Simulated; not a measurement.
Consider the atomization: `C#C[SiH2]C[SiH3]` → 3 C• + 8 H• + 2 Si•.

Isolated molecules relaxed with PBE0-D4/def2-TZVP; ΔE leaves out vibrations. CBS: MP2 limit from def2 TZ/QZ plus the TZ coupled-cluster correction, frozen cores. This one scheme is used for every species, atoms too. DFT in def2-TZVPP. B3LYP here is the variant with VWN-RPA as its local correlation; programs differ in this. Open shells (•) are unrestricted, without spin–orbit coupling. Spin–orbit coupling would lower the free atoms: a little for C, Si. Each species was taken in one conformer, which may not be the lowest.

```tsv
level	ΔE (kJ/mol)	difference from CCSD(T)/CBS
r2SCAN-D4	4767.3	-0.9
PBE0-D4	4753.0	-15.2
B3LYP-D4	4763.4	-4.8
ωB97X-V	4778.0	9.8
B2PLYP	4717.9	-50.3
PBE	4771.2	3.0
PBE0	4728.8	-39.4
B3LYP	4717.6	-50.6
MP2/def2-TZVPP	4698.7	-69.5
SCS-MP2/def2-TZVPP	4703.8	-64.4
CCSD/def2-TZVPP	4591.2	-177.0
CCSD(T)/def2-TZVPP	4653.4	-114.8
HF/def2-QZVPP	3610.1	-1158.1
MP2/def2-QZVPP	4766.8	-1.4
SCS-MP2/def2-QZVPP	4781.0	12.8
CCSD/CBS(def2)	4705.9	-62.3
CCSD(T)/CBS	4768.2	0
```

Largest T1 diagnostic among the species: 0.012.

The D4 term adds +45.9 kJ/mol with B3LYP and +24.3 kJ/mol with PBE0; it sums over pairs of atoms, weighted by their polarisabilities, and B3LYP, whose exchange is more repulsive, gets the larger term. From PBE to PBE0 (25 % exact exchange), in def2-TZVPP and without D4, ΔE moves by −42.4 kJ/mol: exact exchange takes away binding that semilocal exchange gives to molecules. In def2-TZVPP, CCSD(T) changes the Hartree–Fock value by +1049.9 kJ/mol (the triples alone add +62.2 kJ/mol) and MP2 changes it by +1095.2 kJ/mol; breaking electron pairs costs correlation energy, which Hartree–Fock lacks.

For atomizations the MP2-based limit and the directly extrapolated one differ by several kJ/mol either way, and by 10 to 25 for some Ge, Se and Sn compounds, so smaller differences from it don't rank the levels.

Wall times of runs on species here (13 atoms): PBE0-D4/def2-TZVPP single point, 3.7 s; r2SCAN-D4/def2-TZVPP single point, 6 s; B3LYP-D4/def2-TZVPP single point, 6.5 s; PBE0-D4/def2-TZVP relaxation, 21 s; MP2/def2-QZVPP single point, 31 s; CCSD(T)/def2-TZVPP single point, 3.5 min. They ran on 4 threads of Arm Neoverse V1. The hosts were shared, so the times are rough. The program was a development build.
